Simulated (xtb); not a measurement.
xtb input (GFN2-xTB):

```bash
xtb mol.xyz --gfn 2 --sp --chrg 1 --uhf 2
```
mol.xyz:
```
2

Se    -0.00000000    -0.00000000    -0.04214025
H      0.00000000     0.00000000     1.43276842
```

End of the output:

```
         :::::::::::::::::::::::::::::::::::::::::::::::::::::
         ::                     SUMMARY                     ::
         :::::::::::::::::::::::::::::::::::::::::::::::::::::
         :: total energy              -3.112770280285 Eh    ::
         :: gradient norm              0.004344497242 Eh/a0 ::
         :: HOMO-LUMO gap              6.730542484093 eV    ::
         ::.................................................::
         :: SCC energy                -3.117799948583 Eh    ::
         :: -> isotropic ES            0.138655449921 Eh    ::
         :: -> anisotropic ES         -0.002798497709 Eh    ::
         :: -> anisotropic XC          0.002271375140 Eh    ::
         :: -> dispersion             -0.000140295111 Eh    ::
         :: repulsion energy           0.005029668298 Eh    ::
         :: add. restraining           0.000000000000 Eh    ::
         :: total charge               1.000000000000 e     ::
         :::::::::::::::::::::::::::::::::::::::::::::::::::::

           -------------------------------------------------
          |                Property Printout                |
           -------------------------------------------------

    * Orbital Energies and Occupations

         #    Occupation            Energy/Eh            Energy/eV
      -------------------------------------------------------------
         1        2.0000           -1.0028144             -27.2880
         2        2.0000           -0.7507645             -20.4293
         3        1.0000           -0.6837156             -18.6048
         4        1.0000           -0.6837156             -18.6048 (HOMO)
         5                         -0.4363727             -11.8743 (LUMO)
         6                         -0.2373713              -6.4592
         7                         -0.2373713              -6.4592
         8                         -0.2314990              -6.2994
         9                         -0.2314990              -6.2994
        10                          0.3686297              10.0309
      -------------------------------------------------------------
                  HL-Gap            0.2473429 Eh            6.7305 eV
             Fermi-level           -0.6387907 Eh          -17.3824 eV

     #   Z          covCN         q      C6AA      α(0)
     1  34 Se       0.921     0.771   203.457    24.998
     2   1 H        0.921     0.229     0.964     1.536

 Mol. C6AA /au·bohr⁶  :        232.311288
 Mol. C8AA /au·bohr⁸  :      15306.021987
 Mol. α(0) /au        :         26.533526
Note: The following floating-point exceptions are signalling: IEEE_DENORMAL
normal termination of xtb

Wiberg/Mayer (AO) data.
largest (>0.10) Wiberg bond orders for each atom

 ---------------------------------------------------------------------------
     #   Z sym  total        # sym  WBO       # sym  WBO       # sym  WBO
 ---------------------------------------------------------------------------
     1  34 Se   0.948 --     2 H    0.948
     2   1 H    0.948 --     1 Se   0.948
 ---------------------------------------------------------------------------

Topologies differ in total number of bonds
Writing topology from bond orders to xtbtopo.mol

molecular dipole:
                 x           y           z       tot (Debye)
 q only:        0.000       0.000       0.558
   full:        0.000      -0.000       0.698       1.774
molecular quadrupole (traceless):
                xx          xy          yy          xz          yz          zz
 q only:       -0.841       0.000      -0.841       0.000       0.000       1.682
  q+dip:       -1.147       0.000      -1.147       0.000       0.000       2.294
   full:       -0.672      -0.000      -0.672       0.000      -0.000       1.345

           -------------------------------------------------
          | TOTAL ENERGY               -3.112770280285 Eh   |
          | GRADIENT NORM               0.004344497242 Eh/α |
          | HOMO-LUMO GAP               6.730542484093 eV   |
           -------------------------------------------------

------------------------------------------------------------------------
------------------------------------------------------------------------
 total:
 SCF:
```
